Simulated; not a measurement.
Consider the cleavage of the Ga–Al bond: `CO[CH2][AlH][GaH2]` + `[OH][SbH2]` → `[GaH2][O][SbH2]` + `CO[CH2][AlH2]`.

Program: an electronic-structure code. Geometries: PBE0-D4/def2-TZVP. ΔE: electronic, gas phase. CBS: MP2 limit from def2 TZ/QZ plus the TZ coupled-cluster correction, frozen cores. Functionals use def2-TZVPP. Elements past krypton have def2 core potentials. For Ga, Sb outer-core shells are correlated without core-valence functions, which leaves a few kJ/mol of doubt a bond. Scalar relativity is left out up to krypton. Each species was taken in one conformer, which may not be the lowest. Close contacts that the SMILES don't draw, and that count in the energies: Ga···O 2.22 Å in `CO[CH2][AlH][GaH2]`.

`CO[CH2][AlH][GaH2]`:

```xyz
13

C    -0.535    1.674   -0.023
O    -0.249    0.310    0.206
C    -0.773   -0.614   -0.780
Al    0.317   -2.223   -0.269
Ga    1.517   -0.607    1.190
H    -1.618    1.832   -0.052
H    -0.095    2.007   -0.969
H    -0.106    2.246    0.800
H    -1.866   -0.640   -0.694
H    -0.536   -0.234   -1.785
H     0.060   -3.654   -0.919
H     1.194   -0.364    2.717
H     2.689    0.266    0.579
```

`[OH][SbH2]`:

Z-matrix (Å, degrees):
```
Sb
O 1 1.974
H 1 1.713 2 94.3
H 1 1.713 2 94.3 3 90.9
H 2 0.960 1 109.6 3 134.5
```

`[GaH2][O][SbH2]`:

```xyz
7

Ga   -0.651   -0.199    1.313
O     0.906   -0.359    0.455
Sb    1.461    0.259   -1.314
H    -1.770    0.623    0.591
H    -0.692   -0.900    2.706
H     0.523   -0.866   -2.221
H     0.223    1.442   -1.529
```

`CO[CH2][AlH2]`:

Cartesian coordinates in Å:
```
C 0.432 -0.673 -1.701
O -0.437 -0.211 -0.704
C 0.237 0.152 0.482
Al -1.025 0.793 1.853
H 0.982 -1.565 -1.371
H -0.169 -0.928 -2.575
H 1.165 0.097 -1.982
H 0.818 -0.702 0.879
H 0.996 0.931 0.279
H -2.586 0.863 1.590
H -0.413 1.243 3.250
```

```csv
level,ΔE (kJ/mol)
PBE0-D4,-20.8
PBE0,-23.8
LC-ωPBE,-33.2
HF/def2-TZVPP,-60.1
CCSD(T)/def2-TZVPP,-32.3
SCS-MP2/def2-QZVPP,-46.7
MP2/CBS(def2),-40.2
CCSD/CBS(def2),-34.8
```

**Question.** What does CCSD(T)/CBS give? (An estimate is asked.)

**Answer.** The calculation gave: -32.2 kJ/mol. The listed levels differ from it by 11.4, 8.4, -1.0, -27.9, -0.1, -14.5, -8.0, -2.6 kJ/mol.

Largest T1 diagnostic among the species: 0.016.

In def2-TZVPP, CCSD(T) changes the Hartree–Fock value by +27.9 kJ/mol (the triples alone add +2.6 kJ/mol) and MP2 changes it by +19.9 kJ/mol. At CCSD(T), def2-SVP lies −9.6 kJ/mol from the extrapolated value and def2-TZVPP −0.1 kJ/mol. The D4 term adds +5.4 kJ/mol with B3LYP and +3.0 kJ/mol with PBE0; it sums over pairs of atoms, weighted by their polarisabilities, and B3LYP, whose exchange is more repulsive, gets the larger term.

B3LYP here is the variant with VWN-RPA as its local correlation; programs differ in this.

CCSD(T)/CBS has its own doubt, a few kJ/mol and more with outer-core shells, so smaller differences from it don't rank the levels.

Wall times of runs on species here (5 to 13 atoms): PBE0-D4/def2-TZVPP single point (4 runs), 1.1 to 4.2 s each on 2 threads, plus one NVIDIA H100 GPU for one of the runs; LC-wPBE/def2-TZVPP single point (4 runs), 1.2 to 3.8 s each on 2 threads, plus one NVIDIA H100 GPU for one of the runs; CCSD(T)/def2-SVP single point (4 runs), 0.9 to 6.5 s each on 2 threads, plus one NVIDIA H100 GPU for one of the runs; PBE0-D4/def2-TZVP relaxation (4 runs), 8.5 s to 2 min each on 2 threads, plus one NVIDIA H100 GPU for one of the runs; CCSD(T)/def2-TZVPP single point (4 runs), 7.5 s to 7.8 min each on 2 threads, plus one NVIDIA H100 GPU for one of the runs; PBE0-D4/def2-TZVP vibrational analysis (4 runs), 27 s to 3.2 min each on 2 threads, plus one NVIDIA H100 GPU for one of the runs. They ran on various AMD EPYC, Arm Neoverse and Intel Xeon processors. The hosts and some GPUs were shared, and the program was a development build.
